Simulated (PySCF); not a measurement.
Lowest singlet excitation (eV) of eight silicon and germanium compounds: TDDFT-PBE beside TDDFT-PBE0, computed with PySCF for isolated molecules in the bases named; differences from unrounded values. The eight are the first of their class met in an unordered collection, after screening for sound electronic states; none was chosen by its value. Each molecule has one DFT geometry for both levels.

```csv
molecule,basis,TDDFT-PBE0,TDDFT-PBE,difference
"C₄H₇FSi, SMILES F[C@@H]1CC=C1[SiH3]",def2-SVPD,6.21,5.63,-0.58
"C4H8OSi, SMILES OCCC#C[SiH3]",def2-SVPD,5.87,[?],[?]
"C₅H₈Si, SMILES C#CC([SiH2]C)=C",def2-SVPD,4.91,[?],[?]
"Ge(F)(Cl)2(OH) (Cl2FGeHO), SMILES [F][Ge]([Cl])([OH])[Cl]",def2-SVPD,6.40,5.52,-0.88
"difluoromethyl(methyl)silane (C2H6F2Si), SMILES C([SiH2]C)(F)F",def2-SVPD,7.70,6.74,-0.96
"Si(Br)(Me)(OH)2 (CH5BrO2Si), SMILES O[Si](C)(Br)O",def2-SVPD,7.19,6.31,-0.87
"C2H4F2Si2, SMILES C#C[Si@H](F)[SiH2]F",def2-SVPD,5.34,[?],[?]
"C₂H₇NSi₂, SMILES [SiH3][C@H]1N=C[SiH2]1",def2-SVPD,4.13,3.94,-0.19
```

**Question.** What belongs in the gaps? (Estimate from the structure and the level; the computed values follow.)

**Answer.** 
- C2H4F2Si2, SMILES C#C[Si@H](F)[SiH2]F, TDDFT-PBE: 4.93
- C2H4F2Si2, SMILES C#C[Si@H](F)[SiH2]F, difference: -0.40
- C4H8OSi, SMILES OCCC#C[SiH3], TDDFT-PBE: 5.62
- C4H8OSi, SMILES OCCC#C[SiH3], difference: -0.24
- C₅H₈Si, SMILES C#CC([SiH2]C)=C, TDDFT-PBE: 4.51
- C₅H₈Si, SMILES C#CC([SiH2]C)=C, difference: -0.40

TDDFT-PBE lies below TDDFT-PBE0 in 8 and above it in 0 of the eight; the mean signed difference is -0.56 and the largest -0.96 eV.
